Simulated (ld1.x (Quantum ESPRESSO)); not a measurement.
PBEsol PAW dataset for W (Z = 74), scalar-relativistic all-electron reference.

ld1.x (Quantum ESPRESSO) 7.5 input, shortened:

```
&input
   title='W', zed=74., rel=1, dft='PBESOL', iswitch=3,
   config='[Xe] 4f14 5d4 6s1.75 6p0.25'
 /
 &inputp
   pseudotype=3, lpaw=.true., tm=.true., lloc=-1, rcloc=1.60,
   nlcc=.true., new_core_ps=.true., rcore=0.90,
   which_augfun='PSQ', rmatch_augfun=0.90
 /
6
6S  1  0   1.75   0.00  2.35  2.90  0.0
6S  1  0   0.00  -0.10  2.35  2.90  0.0
6P  2  1   0.25   0.00  2.40  2.90  0.0
6P  2  1   0.00   0.40  2.40  2.90  0.0
5D  3  2   4.00   0.00  1.25  1.60  0.0
5D  3  2   0.00   1.35  1.25  1.60  0.0
 &test
   configts(1)='5d4 6s1.75 6p0.25'
 /
```

All-electron outer shells of the reference configuration (PBEsol, scalar-relativistic, ld1.x):

```csv
shell,level (eV),outermost node (bohr),outermost maximum (bohr)
5p,-43.64,0.57,1.09
4f,-33.66,–,0.43
6s,-6.03,1.28,2.64
5d,-4.89,0.63,1.49
6p,-1.55,1.54,3.70
```

Calculated quality:

```json
{
  "Cutoffs needed": "35 Ry and 45 Ry (the cutoffs (Ry, on a coarse ladder) from which the occupation-weighted sum of valence levels, in a spherical-Bessel basis at the reference potential, stays within 10 and 1 mRy of its value at 400 Ry)",
  "Ghost test": "ghost states, extra bound levels that the all-electron valence spectrum of the same l lacks: s at -243.4 eV, p at -39.7 eV; a true bound ghost makes a file unfit for plane-wave use (spherical-Bessel basis up to 400 Ry, 20 bohr box)",
  "Configuration tests": "test run stopped at test 3 of 7 (negative rho)",
  "Lowest eigenvalue of the overlap operator": "0.13 (s channel)",
  "Density cutoff estimated by the generator": "462 Ry"
}
```

Generation and tests took about 1.3 s on one core of a shared server CPU.
